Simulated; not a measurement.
Reactions of `C=C(S)[SeH]`.

Isolated molecules relaxed with PBE0-D4/def2-TZVP; ΔE leaves out vibrations. CBS: MP2 limit from def2 TZ/QZ plus the TZ coupled-cluster correction, frozen cores. This one scheme is used for every species, atoms too. For atomizations the MP2-based limit and the directly extrapolated one differ by several kJ/mol either way, and by 10 to 25 for some Ge, Se and Sn compounds, so smaller differences from it don't rank the levels. No spin–orbit coupling; open shells (•) take unrestricted orbitals. Spin–orbit coupling would lower the free atoms: a little for C, S; clearly for Se. Bonds to Se are less sure, by a few kJ/mol each and by 10 to 20 or more in all where they break to atoms, as the def2 sets lack core-valence functions. Scalar relativity is left out up to krypton. Each species was taken in one conformer, which may not be the lowest. Close contacts that the SMILES don't draw, and that count in the energies: Se···Al 2.74 Å in `[OH][Al]([F])[CH2][SeH]`.

(1) Order these by ΔE at CCSD(T)/CBS, lowest first. (An estimate is asked.)
A. `C=C(S)[SeH]` + `[AlH2][CH2]Cl` → `Cl[CH2][AlH][SeH]` + `C=CS`
B. `C=C(S)[SeH]` + `OPO` → `OP(O)[SeH]` + `C=CS`
C. `C=C(S)[SeH]` + HCl → `C=C(Cl)[SeH]` + H₂S
D. `C=C(S)[SeH]` + `O=CO[SiH3]` → `O=C([SeH])O[SiH3]` + `C=CS`
E. `C=C(S)[SeH]` → 2 C• + 4 H• + S• + Se•
F. `C=C(S)[SeH]` → `CC(S)=[Se]`
G. `C=C(S)[SeH]` + `CSC#[C][AlH2]` → `CSC#C[SeH]` + `C=[C]([AlH2])S`
H. `C=C(S)[SeH]` + `[CH3][Al]([OH])[F]` → `[OH][Al]([F])[CH2][SeH]` + `C=CS`

Largest T1 diagnostic: 0.016, for `CC(S)=[Se]`.

Answers

(1) A (-174.6 kJ/mol), B (-64.6 kJ/mol), F (-38.0 kJ/mol), D (-12.0 kJ/mol), H (+6.7 kJ/mol), C (+23.5 kJ/mol), G (+54.5 kJ/mol), E (+2783.8 kJ/mol).

Wall-clock times of runs on species here (2 to 10 atoms): PBE0-D4/def2-TZVP relaxation (17 runs), 0.6 to 93 s each; PBE0-D4/def2-TZVP vibrational analysis (13 runs), 1.5 s to 2.6 min each. They ran on 2 to 4 threads of various AMD EPYC, Arm Neoverse and Intel Xeon processors (where recorded). Some hosts were shared, and the program was a development build.
